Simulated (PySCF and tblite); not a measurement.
Values are calculated unless marked as measured or tabulated.
CH₅Cl₂PSi, numbered as in [PH2:1][SiH2:2][CH:3]([Cl:4])[Cl:5]. Conformers came from 90 starts (ETKDG and KDG, MMFF94s, GFN2-xTB); geometries are GFN2-xTB. Weights use B3LYP-D3(BJ)/pcSseg-1 (IEF-PCM, dimethylsulfoxide) energies plus GFN2-xTB zero-point and thermal terms (modes under about 100 cm⁻¹ blended into free rotors). Symmetry numbers and mirror images are counted. Conformers within 2 kcal/mol (GFN2-xTB free energy) were kept, 10 at most. GIAO shieldings: B3LYP/pcSseg-1 (IEF-PCM, dimethylsulfoxide). Shifts are against TMS (¹H), TMS (¹³C), TMS (²⁹Si) at the same level. Run with PySCF (density fitting) and tblite.

Torsions listed: H1–P1–Si2–C3, P1–Si2–C3–Cl4. Of a mirror pair one member is shown.

```
conformer       shape  point group  mirror pair  ΔE(DFT)  Δ(G−E) at 220 K  δ H3 (ppm)
        1   48°, -62°           C1          yes     0.00             0.00        5.90
        2    46°, 60°           Cs           no     0.07             0.08        6.34
        3  -82°, 180°           C1          yes     0.79             0.20        5.95
        4   153°, 39°           C1          yes     2.59             0.42        6.29
        5  155°, 155°           C1          yes     2.98             0.32        6.06
```

Energies in kcal/mol; the thermal term leaves out symmetry numbers and mirror images.

(1) Work out the weights at 220 K and the ¹H shift of H3 under fast exchange.

Answers

(1) RT = 0.437 kcal/mol. Each conformer gets RT ln(σ/g), with σ the rotational symmetry number and g = 2 for a mirror pair: 1: σ = 1, g = 2, G = 0.00 + 0.00 − 0.30 = -0.30, 0.00 above the lowest, exp(−ΔG/RT) = 1.000; 2: σ = 1, g = 1, G = 0.07 + 0.08 + 0.00 = 0.15, 0.46 above the lowest, exp(−ΔG/RT) = 0.353; 3: σ = 1, g = 2, G = 0.79 + 0.20 − 0.30 = 0.69, 0.99 above the lowest, exp(−ΔG/RT) = 0.104; 4: σ = 1, g = 2, G = 2.59 + 0.42 − 0.30 = 2.70, 3.01 above the lowest, exp(−ΔG/RT) = 0.001; 5: σ = 1, g = 2, G = 2.98 + 0.32 − 0.30 = 3.00, 3.30 above the lowest, exp(−ΔG/RT) = 0.001. The sum is 1.459, so the weights are 68.6, 24.2, 7.1, 0.1, 0.0 %. The averaged shift is 6.01 ppm. At 298.15 K it is 6.01 ppm. At 298.15 K the leading conformer alone gives 5.90 ppm and bare DFT energies give 6.09 ppm.


Conformer gaps in pcSseg-1 on xTB geometries can be 2 kcal/mol off for S=O, P=O and other polar bonds.

The calculation behind this (10 atoms in its input) took 44 s on one thread of Intel Xeon 6975P-C. The host was shared, so the time is rough.
